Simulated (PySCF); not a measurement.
## Spinor energies of Ra⁷¹⁺ (radium, charge +71)

Start: [Ne] 3s2 3p5; 3p1/2 filled at m_j = +1/2; 3p3/2 filled at m_j = -3/2, -1/2, +1/2, +3/2. Calculated with PySCF 2.14 in an uncontracted even-tempered set (17 s from 26 bohr⁻², ratio 2.4; 15 p from 34 bohr⁻², ratio 2.4; 4 d from 120 bohr⁻², ratio 2.6; 4 f from 180 bohr⁻², ratio 2.6): generalised Hartree-Fock with the X2C-1e Hamiltonian and a Gaussian nucleus; one run each with spin-orbit coupling (SO) screened by Boettger's factors, then bare. This is a chosen level, not necessarily the ground level.

```
spinor shell  electrons  ε, screened SO (eV)  ε, bare SO (eV)  weight of nominal j (bare SO)  rms radius, bare SO (bohr)
       1s1/2          2            -110635.4        -110633.1                          1.000                      0.0163
       2s1/2          2             -25284.2         -25283.7                          1.000                      0.0654
       2p1/2          2             -24588.8         -24658.1                          1.000                      0.0547
       2p3/2          4             -21464.0         -21446.0                          1.000                      0.0636
       3s1/2          2              -9998.0          -9997.9                          1.000                       0.159
       3p1/2          1              -9738.5          -9756.5                          1.000                       0.149
       3p3/2          4              -8897.9          -8893.0                          1.000                       0.164
```

```csv
quantity,screened SO,bare SO
E (hartree),-18890.41136,-18892.90978
M_J,1/2,1/2
⟨J²⟩,0.750,0.750
⟨L²⟩,2.088,2.093
⟨S²⟩,0.838,0.842
```

Each row is a mean over spinors that exchange with the open shell spreads, by up to 28.574 eV (2p1/2).

Breit and QED terms are absent; they matter most for the inner s and p1/2 levels.

Densities and radii are taken from the X2C orbitals without a picture-change correction, which distorts them close to the nucleus.
